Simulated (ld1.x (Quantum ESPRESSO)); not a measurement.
**Gd (Z = 64): excitation energies, all-electron against PAW**

| Quantity | Value |
| --- | --- |
| Element | Gd (Z = 64) |
| Generator | ld1.x (Quantum ESPRESSO) 7.5 |
| Type | PAW |
| Functional | LDA (PZ) |
| Relativity | scalar-relativistic |
| Frozen core | [Kr] 4d10 |
| Valence charge | 18 |
| Reference configuration | 4f7 5s2 5p6 5d1 6s1.5 6p0 (charge +0.5) |
| Partial waves | 5s (bound): rcut 1.70, rcutus 1.95 bohr; 6s (bound): rcut 1.70, rcutus 1.95 bohr; 5p (bound): rcut 2.10, rcutus 2.45 bohr; 6p (bound, empty): rcut 2.10, rcutus 2.45 bohr; 5d (bound): rcut 2.05, rcutus 2.45 bohr; 5d channel at 0.1 Ry: rcut 2.05, rcutus 2.45 bohr; 4f (bound): rcut 1.05, rcutus 1.50 bohr; 4f channel at 2.8 Ry: rcut 1.05, rcutus 1.50 bohr |
| Local potential | all-electron potential smoothed inside 2.10 bohr (lloc = -1) |
| Core correction | Bessel-smoothed model core, default radius (core density twice the valence density) |
| Augmentation charge | BESSEL, radius 1.15 bohr |

Energies are relative to the spin-unpolarised reference configuration 4f7 5s2 5p6 5d1 6s1.5 6p0; without spin polarisation the order of configurations can differ from experiment. Not all tests gave a result: test run stopped at test 8 of 9 (negative rho).

Its overlap operator is not positive definite in a basis up to 400 Ry (lowest eigenvalue s -18.71, p -0.15), so the file is unfit for use: the generalised eigenproblem breaks down once the basis is large enough, and its test numbers describe a broken file.

```
  valence configuration  charge  ΔE all-electron (eV)  error AE − PS (meV)
4f7 5s2 5p6 5d1 6s2 6p0       0                -2.768                 +0.6
4f7 5s2 5p6 5d1 6s1 6p0      +1                 4.088                 -1.2
4f7 5s2 5p6 5d1 6s0 6p0      +2                16.465                 -4.4
4f7 5s2 5p6 5d1 6s0 6p2       0                 3.333                  -14
4f7 5s2 5p6 5d2 6s0 6p0      +1                 5.235                 -5.3
4f7 5s1 5p6 5d1 6s2 6p0      +1                52.735                  -53
4f7 5s2 5p6 5d2 6s1 6p0       0                -0.992                 -3.1
```

The ghost test of this file was not conclusive.

Run time: the calculation behind this took 2.5 s of wall time on one thread (processor not recorded).
